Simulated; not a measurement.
Reaction (substitution at a C–C bond): `CC([SiH3])[SiH3]` + `BO` → `BOC([SiH3])[SiH3]` + CH₄

Isolated molecules relaxed with PBE0-D4/def2-TZVP; ΔE leaves out vibrations. CCSD(T)/CBS adds triple-zeta CCSD(T) − MP2 to the extrapolated MP2 energy (def2 sets, frozen cores). This one scheme is used for every species. DFT in def2-TZVPP. Each species was taken in one conformer, which may not be the lowest.

| species | BLYP energy (Eh) |
| --- | --- |
| `CC([SiH3])[SiH3]` | -661.18035 |
| `BO` | -101.92281 |
| `BOC([SiH3])[SiH3]` | -722.58632 |
| CH₄ | -40.50161 |

Q: Work out ΔE.

A: ΔE = (-722.58632) + (-40.50161) − (-661.18035) − (-101.92281) = 0.01523 Eh = +9.6 kcal/mol. CCSD(T)/CBS gives +14.0 kcal/mol.

Largest T1 diagnostic among the species: 0.014.

Leaving LDA and LC-ωPBE aside and taking each functional with its dispersion term where it has one, the values, not all of them listed here, spread over 5.5 kcal/mol, from BLYP-D4 to PBE-QIDH. From r2SCAN to r2SCAN0 (25 % exact exchange), in def2-TZVPP and without D4, ΔE moves by +1.4 kcal/mol. In def2-TZVPP, CCSD(T) changes the Hartree–Fock value by +1.0 kcal/mol (the triples alone add −0.2 kcal/mol) and MP2 changes it by +2.7 kcal/mol.

Wall-clock times of runs on species here (5 to 14 atoms): BLYP-D4/def2-TZVPP single point (4 runs), 0.25 to 3.2 s each; PBE0-D4/def2-TZVP vibrational analysis (4 runs), 1.7 s to 3.8 min each. They ran on 2 to 4 threads of Arm Neoverse V1 or Arm Neoverse V2 (where recorded). Some hosts were shared with other jobs. The program was a development build.
